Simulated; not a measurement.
Spin states of [CdCl]+ ([Cl][Cd+]). Each multiplicity (1, 3) was relaxed separately from this start (or a copy with other small noise):

```xyz
2

Cd    -0.6509    -0.6440    -0.6194
Cl     0.6509     0.6440     0.6194
```

Charge 1. Energies are electronic, without zero-point terms. Only these multiplicities were tried. The multiplicity alone is fixed; the spatial state is the one that the search reached.

Task: What spin state does r2SCAN/def2-TZVP with def2 ECPs (unrestricted) prefer here?

Result: Singlet < triplet. The singlet lies lowest; the triplet follows 36.5 kcal/mol above it.

```tsv
state	ΔE (kcal/mol)	<S²>	point group	bonding	Hessian
singlet	0.0	0.00	C∞v	same bonds	minimum
triplet	36.5	2.01	C∞v	same bonds	minimum
```

- singlet: Bonds (Å): Cd1–Cl2 2.241.
- triplet: Bond lengths (Å): Cd1–Cl2 2.770.

Spin–orbit coupling is left out, which matters for heavy atoms.
